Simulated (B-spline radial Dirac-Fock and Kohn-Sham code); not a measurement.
These are calculated numbers from a B-spline atomic structure program; the model is Dirac-Fock (average of configuration) total-energy differences with a finite nucleus, the Breit interaction including its frequency dependence, and self-energy and vacuum-polarisation corrections. Free neutral atoms.

Question: Order these X-ray lines by photon energy, lowest first.
A. Pu Lβ4
B. Au Lγ6
C. Pa Lβ1
D. Mo Kβ1
E. Fr Lβ6
F. Cf Lβ7

Answer: B (13729.8 eV), E (13868.6 eV), C (16702.7 eV), A (17555.7 eV), F (19483.9 eV), D (19603.3 eV).
